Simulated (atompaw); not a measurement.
## U: PAW (atompaw) pseudisation with PBEsol, scalar-relativistic reference atom.

atompaw 4.2.0.5 input, output lines left out:

```
U 92
GGA-PBESOL scalarrelativistic loggrid 2001 logderivrange -4 5 226
7 7 6 5 0 0
7 0 1
7 1 1
6 2 1
5 3 3
0 0 0
c
c
c
c
c
c
v
c
c
c
c
v
v
c
c
c
v
c
v
3
3.00 2.75 2.75 2.30
y
1.8
n
n
y
1.85
n
y
1.05
n
custom polynom vanderbiltortho gaussian
bessel
3.00
3.00
3.00
3.00
3.00
3.00
3.00
3.00
```

Poles of the logarithmic derivatives, all-electron (AE) and pseudo (PS). s: poles at -3.6, 2.4 (AE) and 2.4 (PS) Ry. p: poles at -1.6, 4.2 (AE) and -1.6, 4.1 (PS) Ry. d: poles at 0.8 (AE) and 0.8 (PS) Ry. f: poles at -0.2, 3.9 (AE) and -0.2 (PS) Ry. Test radius 3.01 bohr.

- Cutoffs needed: 15 Ry and 25 Ry (the cutoffs (Ry, on a coarse ladder) from which the occupation-weighted sum of valence levels, in a spherical-Bessel basis at the reference potential, stays within 10 and 1 mRy of its value at 400 Ry)
- Ghost test: ghost state, extra bound levels that the all-electron valence spectrum of the same l lacks: s at -4.9 eV; a true bound ghost makes a file unfit for plane-wave use (spherical-Bessel basis up to 400 Ry, 20 bohr box)
- Lowest eigenvalue of the overlap operator: 0.34 (s channel)
- Overlap eigenvalues printed by atompaw (projector basis): 0.0928, 0.911, 1.57, 2.28, 10.8, 15.4, 152, 1.67e+03
- Share of each valence orbital outside the PAW sphere: 7s 77 %, 6p 4 %, 7p 95 %, 6d 46 %, 5f 4 %

The atompaw run behind this took 18 s of wall time on one thread (processor not recorded).
